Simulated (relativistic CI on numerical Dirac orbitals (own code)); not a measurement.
## Sensitivity of the levels of Pu LXVI to α

Computed by Dirac-Coulomb-Breit CI, orbitals from a KLI potential per configuration, derivatives by finite differences, unscaled Slater integrals, QED left out (own radial code, finite nucleus).

Configuration list (outside the closed core [Ar] 3d10): 4s, 4p, 4d, 4f, 5s, 5p, 5d, 5f. Levels of other configurations are missing.

With x = (α/α₀)² − 1 an excitation energy changes as ω = ω₀ + qx; K = 2q/ω₀ is the relative enhancement. Terms are leading LS components, so labels can repeat.

Lowest level 4s ²S1/2.

```tsv
Level	ω₀ (cm⁻¹)	q (cm⁻¹)
4p ²P°1/2	1257642	356500
4p ²P°3/2	4184566	4.48e+06
4d ²D3/2	5958284	4.618e+06
4d ²D5/2	6552319	5.245e+06
4f ²F°5/2	8399195	5.223e+06
4f ²F°7/2	8577922	5.396e+06
5s ²S1/2	15696189	2.791e+06
5p ²P°1/2	16312512	2.943e+06
5p ²P°3/2	17707376	4.881e+06
5d ²D3/2	18564589	4.944e+06
5d ²D5/2	18856561	5.252e+06
5f ²F°5/2	19684864	5.24e+06
5f ²F°7/2	19784637	5.338e+06
```

At this charge energies of transitions that change n are usually good to better than 1 %, and those within a shell (Δn = 0) to a few per cent.

Q: Which transition from the lowest level has the largest |K|?

A: 4p ²P°3/2 at 4184566 cm⁻¹, K = 2.14.
